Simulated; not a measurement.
Reactions of `CC([SiH3])BF`.

Gas-phase electronic energies from the program, PBE0-D4/def2-TZVP geometries. CBS: MP2 limit from def2 TZ/QZ plus the TZ coupled-cluster correction, frozen cores. This one scheme is used for every species. def2 core potentials past Kr. For Ga, Ge, In, Sb, Te outer-core shells are correlated without core-valence functions, which leaves a few kJ/mol of doubt a bond. Scalar relativity is left out up to krypton. One conformer a species, not always the lowest.

Q: Order these by ΔE at CCSD(T)/CBS, lowest first. (Estimate.)
A. `CC([SiH3])BF` + H–F → `CC(F)BF` + SiH₄
B. `CC([SiH3])BF` + `C[O][InH2]` → `FB[O][InH2]` + `CC(C)[SiH3]`
C. `CC([SiH3])BF` + `[CH3][SbH][SH]` → `[CH3][Sb]([CH3])[SH]` + `FBC[SiH3]`
D. `CC([SiH3])BF` + `B[SiH2]O` → `B[SiH2]OBF` + `CC[SiH3]`
E. `CC([SiH3])BF` + NH₃ → `CC(N)BF` + SiH₄
F. `CC([SiH3])BF` + H₂Te → `CC([SiH3])[TeH]` + `BF`
G. `CC([SiH3])BF` + `[Cl][Al]([Cl])[GeH3]` → `CC([SiH3])BCl` + `[F][Al]([Cl])[GeH3]`
H. `CC([SiH3])BF` + `C[SiH](O)[GaH2]` → `C[C@@H]([SiH3])B[Si@@H](O)[GaH2]` + fluoromethane

A: B (-215.7 kJ/mol), D (-134.9 kJ/mol), C (-51.7 kJ/mol), G (+21.9 kJ/mol), F (+43.8 kJ/mol), E (+83.3 kJ/mol), A (+96.3 kJ/mol), H (+235.6 kJ/mol).

Largest T1 diagnostic: 0.017, for `C[O][InH2]`.

Wall times of runs on species here: PBE0-D4/def2-TZVP vibrational analysis (18 runs), 1.2 s to 4.6 min each. They ran on 2 to 4 threads of various AMD EPYC, Arm Neoverse and Intel Xeon processors (where recorded), plus one NVIDIA H100 GPU for one of the runs. Some shared hosts and GPUs; development build.
